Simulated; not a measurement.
Program: an electronic-structure code. Geometries: PBE0-D4/def2-TZVP. ΔE: electronic, gas phase. CCSD(T)/CBS is the MP2 limit (def2-TZVPP, def2-QZVPP) plus CCSD(T) − MP2 in def2-TZVPP, frozen cores. Functionals use def2-TZVPP. One conformer a species, not always the lowest.

Reaction (formal exchange of groups at the Si–Si bond): `O[SiH](O)[SiH2]F` + `C=C(C)F` → `C=C(F)[SiH](O)O` + `C[SiH2]F`

```json
{"level": "LDA (SPW92)", "ΔE (kJ/mol)": "-31.8"}
{"level": "HF/def2-SVP", "ΔE (kJ/mol)": "-42.4"}
```

Q: What does CCSD(T)/CBS give? (Estimate.)

A: The calculation gave: -48.2 kJ/mol. The listed levels differ from it by 16.4, 5.8 kJ/mol.

Largest T1 diagnostic among the species: 0.012.

From BLYP to BHLYP (50 % exact exchange), in def2-TZVPP and without D4, ΔE moves by −6.7 kJ/mol. Leaving LDA and LC-ωPBE aside and taking each functional with its dispersion term where it has one, the values, not all of them listed here, spread over 19.6 kJ/mol, from ωB97M-V to PBE-D4.

CCSD(T)/CBS has its own doubt, a few kJ/mol and more with outer-core shells, so smaller differences from it don't rank the levels.

Wall-clock times of runs on species here: PBE0-D4/def2-TZVP vibrational analysis (4 runs), 53 s to 2.4 min each. They ran on 2 to 4 threads of various AMD EPYC, Arm Neoverse and Intel Xeon processors (where recorded). Some shared hosts; development build.
